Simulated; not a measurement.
Reaction (redistribution): `[GaH2][SiH]1OCS1` + `[OH][SnH3]` → `[GaH2][SnH3]` + `O[SiH]1OCS1`

Program: an electronic-structure code. Geometries: PBE0-D4/def2-TZVP. ΔE: electronic, gas phase. CBS: MP2 limit from def2 TZ/QZ plus the TZ coupled-cluster correction, frozen cores. DFT in def2-TZVPP. B3LYP here is the variant with VWN-RPA as its local correlation; programs differ in this. Elements past krypton have def2 core potentials. For Ga, Sn outer-core shells are correlated without core-valence functions, which leaves a few kJ/mol of doubt a bond. Scalar relativity is left out up to krypton. Each species was taken in one conformer, which may not be the lowest.

`[GaH2][SiH]1OCS1`:

Cartesian coordinates in Å:
```
Ga -1.506 1.342 1.177
Si 0.545 0.209 0.610
O 1.030 0.283 -0.992
C 0.786 -1.058 -1.371
S 0.118 -1.852 0.171
H -2.282 2.219 0.132
H -2.147 1.078 2.589
H 1.699 0.445 1.527
H 1.711 -1.553 -1.672
H 0.046 -1.113 -2.171
```

`[OH][SnH3]`:

```xyz
6

O    -0.420   -0.662    1.280
Sn    0.286    0.109   -0.389
H    -1.285   -0.323    1.518
H     0.415    1.802   -0.192
H    -0.791   -0.274   -1.661
H     1.795   -0.651   -0.556
```

`[GaH2][SnH3]`:

Z-matrix (Å, degrees):
```
Sn
Ga 1 2.619
H 1 1.713 2 110.3
H 1 1.711 2 112.2 3 -118.6
H 1 1.710 2 113.4 3 119.7
H 2 1.573 1 120.0 3 77.3
H 2 1.572 1 121.0 3 -102.0
```

`O[SiH]1OCS1`:

Cartesian coordinates in Å:
```
O 1.362 1.423 -1.015
Si 0.102 0.958 -0.099
O -0.805 -0.303 -0.686
C -0.664 -1.205 0.399
S 0.469 -0.313 1.562
H 2.030 0.765 -1.220
H -0.655 2.205 0.107
H -0.214 -2.144 0.072
H -1.625 -1.388 0.880
```

Question: Is it downhill or uphill in electronic energy at CCSD(T)/CBS, and by how much? (Estimate.)

Answer: Computed: Downhill: ΔE = -159.6 kJ/mol.

Question: What do these levels give: r2SCAN-D4, r2SCANh-D4, PBE-QIDH, B3LYP, LC-ωPBE, RPA@PBE/def2-TZVPP? (An estimate is asked.)

Answer: the program gave: r2SCAN-D4 -159.9, r2SCANh-D4 -163.4, PBE-QIDH -166.2, B3LYP -159.5, LC-ωPBE -157.6, RPA@PBE/def2-TZVPP -152.8 kJ/mol.

Largest T1 diagnostic among the species: 0.014.

From BLYP to BHLYP (50 % exact exchange), in def2-TZVPP and without D4, ΔE moves by −18.2 kJ/mol. In def2-TZVPP, CCSD(T) changes the Hartree–Fock value by +9.2 kJ/mol (the triples alone add +2.7 kJ/mol) and MP2 changes it by +3.7 kJ/mol. The D4 term adds +3.3 kJ/mol with B3LYP and +1.8 kJ/mol with PBE0; it sums over pairs of atoms, weighted by their polarisabilities, and B3LYP, whose exchange is more repulsive, gets the larger term.

Wall times of runs on species here (6 to 10 atoms): LC-wPBE/def2-TZVPP single point (4 runs), 0.85 to 2.9 s each; PBE0-D4/def2-TZVPP single point (4 runs), 0.8 to 3.1 s each; r2SCAN-D4/def2-TZVPP single point (4 runs), 1.5 to 4.4 s each; PBE0-D4/def2-TZVP relaxation (4 runs), 5.5 to 90 s each; CCSD(T)/def2-TZVPP single point (4 runs), 9 s to 1.8 min each; PBE0-D4/def2-TZVP vibrational analysis (4 runs), 21 s to 2.8 min each. They ran on 2 to 4 threads of various Arm Neoverse and Intel Xeon processors. The hosts were shared, and the program was a development build.
